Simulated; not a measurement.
The numbers below are computed, except where a source is named.
Tc3+, 40 electrons, occupied as [Kr] 4d4. Level of theory: scalar-relativistic Kohn-Sham, exchange-only r2SCAN, spin-polarised, spherical densities, finite nucleus; open shells are filled with parallel spins first (spin-orbit coupling, left out, can overturn this in heavy ions); meta-GGA in the generalised Kohn-Sham scheme; Fermi nuclear charge, rms radius 4.4112 fm (a radial shooting solver on a logarithmic mesh with Libxc functionals).

Local quantities along the radius. ELF = 1/(1 + alpha^2) is the electron localisation function; alpha = (tau - tau_W)/tau_unif compares the Pauli kinetic energy density with that of the uniform gas (summed over spins). tau is taken from the large components.

```
   r/bohr * ELF (the largest magnitude, 0.999, reaches the edge; | marks zero)
 0.002603 |                                                      *
 0.002982 |                                                      *
 0.003389 |                                                      *
 0.003883 |                                                      *
 0.004449 |                                                      *
 0.005056 |                                                      *
 0.005793 |                                                      *
 0.006584 |                                                      *
 0.007543 |                                                      *
 0.008642 |                                                      *
 0.009822 |                                                      *
  0.01125 |                                                      *
  0.01289 |                                                      *
  0.01465 |                                                      *
  0.01679 |                                                     *
  0.01923 |                                                     *
  0.02186 |                                                   *
  0.02504 |                                                 *
  0.02869 |                                             *
  0.03261 |                                      *
  0.03736 |                            *
   0.0428 |                    *
  0.04865 |                 *
  0.05574 |                *
  0.06386 |                    *
  0.07258 |                           *
  0.08315 |                                  *
   0.0945 |                                       *
   0.1083 |                                         *
    0.124 |                                        *
    0.141 |                                   *
   0.1615 |                          *
   0.1851 |                 *
   0.2103 |               *
    0.241 |                   *
   0.2761 |                             *
   0.3138 |                                     *
   0.3595 |                                         *
   0.4118 |                                         *
   0.4681 |                                      *
   0.5363 |                           *
   0.6144 |             *
   0.6983 |         *
      0.8 |               *
   0.9166 |                               *
    1.042 |                                        *
    1.193 |                                          *
    1.356 |                                        *
    1.554 |                                   *
     1.78 |                           *
    2.024 |                  *
    2.318 |          *
    2.656 |    *
    3.019 | *
    3.459 |*
    3.963 *
    4.504 *
     5.16 *
```

On this mesh the ELF has minima near r = 0.056, 0.21, 0.70 bohr, which separate the shells, and maxima near 0.11 (0.77), 0.41 (0.77), 1.2 (0.79).

Time and hardware: the calculation behind this took 0.2 s on one thread of Arm Neoverse N1. The host was shared, so the time is rough.
